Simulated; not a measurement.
The thorium ion Th34+, configuration [Kr] 4d10 4f10.

All-electron calculation, Dirac Kohn-Sham, PBE, spin-unpolarised, spherical densities, point nucleus; open shells are shared between the two j in proportion to 2j + 1. Program: a radial shooting solver on a logarithmic mesh with Libxc functionals.

Energy parts (eV):
total: -705962.52
kinetic: 859016.88
electron-nucleus: -1750483.41
Hartree: 196778.73
exchange-correlation: -11274.72

Orbitals (lengths in bohr, moments of r in powers of bohr):
orbital,occ.,eigenvalue (eV),<1/r>,small-component weight
1s1/2,2,-110978.2,118.3,1.21e-01
2s1/2,2,-21487.35,29.76,2.85e-02
2p1/2,2,-20744.53,29.65,2.86e-02
2p3/2,4,-17306.85,22.22,2.44e-02
3s1/2,2,-6220.076,10.87,9.78e-03
3p1/2,2,-5884.825,10.77,9.72e-03
3p3/2,4,-5093.010,8.807,8.50e-03
3d3/2,4,-4561.891,8.706,8.38e-03
3d5/2,6,-4399.129,8.303,8.07e-03
4s1/2,2,-2340.255,4.772,3.69e-03
4p1/2,2,-2189.898,4.668,3.60e-03
4p3/2,4,-1972.133,4.005,3.16e-03
4d3/2,4,-1732.752,3.850,2.97e-03
4d5/2,6,-1690.788,3.713,2.87e-03
4f5/2,4.28571,-1382.113,3.493,2.57e-03
4f7/2,5.71429,-1370.518,3.443,2.53e-03

The highest occupied level is 4f7/2 at -1370.5 eV. Summed over all electrons, <r^2> = 4.257 bohr^2, which gives a Langevin (diamagnetic) susceptibility term of -3.37 x 10^-6 cm^3/mol. The density falls to 0.001 e/bohr^3 at r = 1.08 bohr.

Timing: the run behind this took 0.12 s of wall time on one thread (processor not recorded).
